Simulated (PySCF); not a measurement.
Molecule: SMILES C=C(Br)OC(C)=O, C₄H₅BrO₂.

Geometry (Å), atoms numbered from 1 in this order:
```xyz
12

C     2.2022   -0.5290   -0.0934
C     1.4498    0.5089    0.2146
Br    2.2014    2.1913    0.7044
O     0.0937    0.6404    0.2552
C    -0.7791   -0.3755    0.0371
C    -2.1821    0.1478    0.1336
O    -0.4611   -1.5035   -0.2042
H     1.7656   -1.4738   -0.3639
H     3.2730   -0.4466   -0.0756
H    -2.8683   -0.6787    0.2910
H    -2.4339    0.6432   -0.8030
H    -2.2599    0.8750    0.9370
```

Frames of a GFN2-xTB Langevin trajectory at 300 K; GIAO PBE0/pcSseg-1 shieldings in PySCF 2.14.0 with density-fitted response routines, gas phase, non-relativistic; equivalent atoms averaged within each frame.

Scale: 13C (186.93 ppm), 1H (31.72 ppm) against TMS; HBr for 79Br (2622.05 ppm); 17O (336.08 ppm) against H2O (reference shieldings calculated alike). The references are static minima.

Problem. How do the shifts (ppm) fluctuate along the trajectory?

Solution. 
| time (fs) | C5 | C2 | C1 | C6 | Br3 | O7 | O4 | H8 | H9 | H10/H11/H12 |
| --- | --- | --- | --- | --- | --- | --- | --- | --- | --- | --- |
| optimised geometry | 173.3 | 155.6 | 110.3 | 24.5 | 761 | 467.0 | 267.7 | 6.69 | 5.42 | 2.20 |
| 250 | 171.6 | 149.2 | 112.8 | 19.7 | 702 | 458.5 | 276.7 | 6.59 | 5.94 | 1.82 |
| 425 | 181.1 | 151.8 | 101.8 | 17.2 | 733 | 513.3 | 296.9 | 5.45 | 4.70 | 1.95 |
| 625 | 169.0 | 159.6 | 114.4 | 31.9 | 771 | 471.1 | 261.0 | 5.77 | 5.19 | 2.93 |
| 800 | 176.8 | 157.1 | 116.8 | 31.2 | 735 | 475.9 | 276.1 | 7.87 | 6.03 | 2.82 |
| 1000 | 177.6 | 162.1 | 114.5 | 25.5 | 838 | 487.0 | 288.5 | 7.14 | 5.97 | 2.15 |
| mean of frames | 175.2 | 155.9 | 112.1 | 25.1 | 756 | 481.1 | 279.8 | 6.56 | 5.57 | 2.33 |
| standard deviation | 4.9 | 5.4 | 5.9 | 6.6 | 52 | 20.7 | 13.7 | 0.99 | 0.59 | 0.51 |

5 frames give an uncertainty of the mean of about the standard deviation over 2.2 at best, since frames this close in time may not be independent; classical motion lacks zero-point vibration, and the reference would need the same averaging.

Run times: 6 timed runs behind this (PBE0/pcSseg-1 NMR shielding; inputs of 12 atoms) took 17 to 44 s of wall time each (median 43 s), on one thread of AMD EPYC or Arm Neoverse V2. The hosts were shared, so the times are rough.
